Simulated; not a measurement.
Consider the cleavage of the B–Ge bond: `[BH2][GeH2][O]C` + `N#CO` → `BOC#N` + `C[O][GeH3]`.

Gas-phase electronic energies from the program, PBE0-D4/def2-TZVP geometries. CCSD(T)/CBS adds triple-zeta CCSD(T) − MP2 to the extrapolated MP2 energy (def2 sets, frozen cores). This one scheme is used for every species. For Ge outer-core shells are correlated without core-valence functions, which leaves a few kJ/mol of doubt a bond. Scalar relativity is left out up to krypton. One conformer a species, not always the lowest.

| level | ΔE (kJ/mol) |
| --- | --- |
| HF/def2-TZVPP | -149.5 |
| CCSD/def2-TZVPP | -136.7 |
| HF/def2-QZVPP | -151.7 |
| MP2/CBS(def2) | -138.7 |

Problem. What does CCSD(T)/CBS give? (Best estimate.)

Solution. Computed: -134.7 kJ/mol. The listed levels differ from it by -14.8, -2.0, -17.0, -4.0 kJ/mol.

Largest T1 diagnostic among the species: 0.016.

In def2-TZVPP, CCSD(T) changes the Hartree–Fock value by +12.8 kJ/mol (the triples alone add −0.0 kJ/mol) and MP2 changes it by +8.7 kJ/mol.

CCSD(T)/CBS has its own doubt, a few kJ/mol and more with outer-core shells, so smaller differences from it don't rank the levels.

Wall-clock times of runs on species here (4 to 11 atoms): PBE0-D4/def2-TZVPP single point (4 runs), 1.6 to 3.3 s each on 2 to 4 threads; PBE0-D4/def2-TZVP vibrational analysis (3 runs), 22 to 64 s each on 2 threads. They ran on AMD EPYC 7R13 or Arm Neoverse V1 (where recorded). Some hosts were shared, so the times are rough. The program was a development build.
